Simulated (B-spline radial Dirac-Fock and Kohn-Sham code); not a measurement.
# Conversion-electron coefficients: Bh, 193 keV

Z = 107 (bohrium), transition energy 193 keV. The computed values come from a radial B-spline solver: a Dirac-Hartree-Slater potential of the neutral atom with a Latter tail (no hole, which puts coefficients of high multipoles low close above an edge), finite nucleus with surface currents. Subshells that would emit electrons below 1 keV are left out.

Input of the calculation (task.json; shells as n, l, electrons):

```json
{"items": [{
  "Z": 107,
  "q": 0,
  "cfg": [[1, 0, 2], [2, 0, 2], [2, 1, 6], [3, 0, 2], [3, 1, 6], [3, 2, 10], [4, 0, 2], [4, 1, 6], [4, 2, 10], [4, 3, 14], [5, 0, 2], [5, 1, 6], [5, 2, 10], [5, 3, 14], [6, 0, 2], [6, 1, 6], [6, 2, 5], [7, 0, 2]],
  "A": 270,
  "rrms": 5.9733,
  "do": "conversion",
  "gamma": [193.0],
  "edges": {"K": 169848.57, "L1": 33858.15, "L2": 32959.16, "L3": 24494.35, "M1": 8979.95, "M2": 8538.05, "M3": 6507.88, "M4": 5802.91, "M5": 5435.11, "N1": 2505.92, "N2": 2291.13, "N3": 1720.78, "N4": 1381.06, "N5": 1284.08, "N6": 835.7, "N7": 807.5, "O1": 620.22, "O2": 526.19, "O3": 368.4, "O4": 229.86, "O5": 206.8, "P1": 103.26, "P2": 71.61}
}]}
```

Command: `python xray2_run.py task.json out`

| subshell | electron energy (keV) | E1 | E4 | M1 | M3 | M4 |
| --- | --- | --- | --- | --- | --- | --- |
| K | 23.15 | 0.0989 | 0.0571 | 10.5 | 21.2 | 12.6 |
| L1 | 159.14 | 0.0143 | 12.0 | 2.18 | 49.3 | 211 |
| L2 | 160.04 | 0.00938 | 138 | 0.388 | 9.72 | 50.4 |
| L3 | 168.51 | 0.00497 | 31.8 | 0.00545 | 43.9 | 476 |
| M1 | 184.02 | 0.00344 | 4.95 | 0.540 | 16.0 | 80.8 |
| M2 | 184.46 | 0.00231 | 48.5 | 0.108 | 3.35 | 19.5 |
| M3 | 186.49 | 0.00134 | 10.6 | 0.00158 | 15.1 | 182 |
| M4 | 187.20 | 8.93e-05 | 3.41 | 9.71e-05 | 0.303 | 4.72 |
| M5 | 187.56 | 8.80e-05 | 2.28 | 4.84e-05 | 0.138 | 8.66 |
| N1 | 190.49 | 0.000988 | 1.63 | 0.156 | 4.96 | 26.0 |
| N2 | 190.71 | 0.000655 | 15.0 | 0.0316 | 1.03 | 6.19 |
| N3 | 191.28 | 0.000386 | 3.23 | 0.000464 | 4.62 | 57.4 |
| N4 | 191.62 | 2.98e-05 | 1.22 | 3.31e-05 | 0.108 | 1.72 |
| N5 | 191.72 | 2.93e-05 | 0.815 | 1.63e-05 | 0.0492 | 3.14 |
| N6 | 192.16 | 3.30e-07 | 0.00104 | 1.92e-07 | 0.000196 | 0.0112 |
| N7 | 192.19 | 3.94e-07 | 0.00213 | 1.78e-07 | 8.52e-06 | 0.00272 |
| total |  | 0.138 | 281 | 14.0 | 174 | 1170 |

Q: For a pure M4 transition, what fraction of decays emits a photon?

A: 1/(1 + α) = 0.000852 with the total α = 1170; the total includes the outer subshells that are not listed.
